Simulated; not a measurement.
Species: Lr. Configuration: [Rn] 5f14 7s2 7p1. Method: scalar-relativistic Kohn-Sham, BP86, spin-polarised, spherical densities, finite nucleus; open shells are filled with parallel spins first (spin-orbit coupling, left out, can overturn this in heavy ions); Fermi nuclear charge, rms radius 5.95 fm (estimated from 0.836 A^(1/3) + 0.57 fm); computed with a radial shooting solver on a logarithmic mesh with Libxc functionals.

Normalised radial functions P(r) = r R(r), r in bohr:

r	6p up	6p down	7p up
0.001122	0.0042	0.0042	0.0010
0.001317	0.0054	0.0054	0.0013
0.001558	0.0070	0.0070	0.0017
0.001843	0.0091	0.0091	0.0022
0.002163	0.0116	0.0116	0.0028
0.002559	0.0149	0.0149	0.0036
0.003027	0.0192	0.0192	0.0047
0.003581	0.0246	0.0246	0.0060
0.004202	0.0310	0.0311	0.0075
0.004971	0.0394	0.0395	0.0096
0.00588	0.0498	0.0498	0.0121
0.0069	0.0617	0.0617	0.0150
0.008162	0.0765	0.0765	0.0186
0.009656	0.0937	0.0937	0.0227
0.01142	0.1128	0.1128	0.0274
0.0134	0.1322	0.1323	0.0321
0.01586	0.1524	0.1524	0.0370
0.01876	0.1699	0.1700	0.0412
0.02201	0.1811	0.1811	0.0439
0.02604	0.1828	0.1828	0.0443
0.0308	0.1691	0.1691	0.0410
0.03644	0.1353	0.1354	0.0328
0.04276	0.0819	0.0819	0.0198
0.05058	0.0046	0.0046	0.0011
0.05983	-0.0865	-0.0865	-0.0210
0.07021	-0.1712	-0.1712	-0.0416
0.08306	-0.2349	-0.2349	-0.0570
0.09825	-0.2461	-0.2462	-0.0596
0.1162	-0.1846	-0.1846	-0.0446
0.1364	-0.0580	-0.0581	-0.0138
0.1613	0.1173	0.1174	0.0288
0.1909	0.2766	0.2767	0.0673
0.224	0.3456	0.3457	0.0836
0.2649	0.2786	0.2787	0.0667
0.3134	0.0691	0.0691	0.0153
0.3708	-0.2114	-0.2115	-0.0529
0.4351	-0.4322	-0.4323	-0.1054
0.5147	-0.4994	-0.4995	-0.1189
0.6088	-0.3426	-0.3426	-0.0766
0.7145	-0.0213	-0.0213	0.0051
0.8452	0.3851	0.3852	0.1038
0.9998	0.7327	0.7328	0.1795
1.183	0.9306	0.9308	0.2048
1.388	0.9563	0.9565	0.1721
1.642	0.8427	0.8429	0.0839
1.942	0.6474	0.6476	-0.0420
2.279	0.4463	0.4463	-0.1759
2.696	0.2660	0.2654	-0.3092
3.189	0.1382	0.1372	-0.4161
3.773	0.0616	0.0606	-0.4807
4.427	0.0242	0.0235	-0.4937
5.237	0.0074	0.0071	-0.4567
6.195	0.0018	0.0017	-0.3790
7.27	0.0004	0.0003	-0.2853
8.6	0.0000	0.0000	-0.1875
10.17	0.0000	0.0000	-0.1079
12.03	0.0000	0.0000	-0.0540
14.12	0.0000	0.0000	-0.0243
16.71	0.0000	0.0000	-0.0089

6p up: eigenvalue -32.469 eV, 4 radial nodes at r = 0.0510, 0.145, 0.327, 0.721 bohr, <r> = 1.50 bohr, 90 % of the charge inside 2.18 bohr. 6p down: eigenvalue -32.448 eV, 4 radial nodes at r = 0.0510, 0.145, 0.327, 0.721 bohr, <r> = 1.50 bohr, 90 % of the charge inside 2.18 bohr. 7p up: eigenvalue -2.201 eV, 5 radial nodes at r = 0.0510, 0.144, 0.326, 0.708, 1.84 bohr, <r> = 5.10 bohr, 90 % of the charge inside 7.58 bohr.

Time and hardware: the calculation behind this took 0.52 s (wall time) on one thread (processor not recorded).
